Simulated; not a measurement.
Results of a calculation; reference values are marked as such.
Th14+, configuration [Xe] 4f14 5d8.

Code: a radial shooting solver on a logarithmic mesh with Libxc functionals. Model: scalar-relativistic Kohn-Sham, exchange-only LDA, spin-polarised, spherical densities, point nucleus; open shells are filled with parallel spins first (spin-orbit coupling, left out, can overturn this in heavy ions).

Energy parts (eV):
| part | energy |
|---|---|
| total | -717539.65 |
| kinetic | 837575.86 |
| electron-nucleus | -1793804.57 |
| Hartree | 250201.55 |
| exchange | -11512.48 |

Orbitals (lengths in bohr, moments of r in powers of bohr; r(max) is where P^2 peaks; r(90%) holds 90 % of the orbital's charge):
orbital	occ.	eigenvalue (eV)	r(90%)	<r^4>	r(max)
1s up	1	-110213.2	0.0260	2.197e-07	0.008444
1s down	1	-110213.2	0.0260	2.197e-07	0.008444
2s up	1	-20626.25	0.0924	0.00003043	0.04994
2s down	1	-20625.83	0.0924	0.00003043	0.04994
2p up	3	-17296.99	0.0897	0.00002716	0.04244
2p down	3	-17296.62	0.0897	0.00002716	0.04244
3s up	1	-5339.864	0.224	0.001076	0.1412
3s down	1	-5339.628	0.224	0.001076	0.1412
3p up	3	-4410.854	0.234	0.001265	0.1435
3p down	3	-4410.606	0.234	0.001265	0.1435
3d up	5	-3578.929	0.220	0.0009737	0.1171
3d down	5	-3578.591	0.220	0.0009737	0.1171
4s up	1	-1510.275	0.474	0.02201	0.3148
4s down	1	-1509.840	0.474	0.02200	0.3148
4p up	3	-1206.272	0.515	0.03030	0.3355
4p down	3	-1205.831	0.515	0.03027	0.3355
4d up	5	-891.8161	0.548	0.03828	0.3388
4d down	5	-891.3040	0.548	0.03820	0.3388
4f up	7	-555.0103	0.572	0.04542	0.2953
4f down	7	-554.4532	0.572	0.04517	0.2952
5s up	1	-502.2355	0.968	0.3867	0.6554
5s down	1	-500.2199	0.967	0.3853	0.6546
5p up	3	-406.7262	1.08	0.6033	0.7248
5p down	3	-404.4662	1.08	0.6023	0.7240
5d up	5	-302.1955	1.25	1.061	0.8132
5d down	3	-299.8404	1.25	1.065	0.8124
6s up	0	-232.1294	1.81	4.777	1.285
6s down	0	-230.5275	1.81	4.836	1.287
6p up	0	-198.1329	2.01	7.362	1.436
6p down	0	-196.8141	2.02	7.473	1.440

The highest occupied level is 5d down at -299.84 eV. Summed over all electrons, <r^2> = 17.27 bohr^2, which gives a Langevin (diamagnetic) susceptibility term of -13.7 x 10^-6 cm^3/mol. The density falls to 0.001 e/bohr^3 at r = 2.04 bohr.

Cost: the calculation behind this needed 0.32 s of wall time on one thread (processor not recorded).
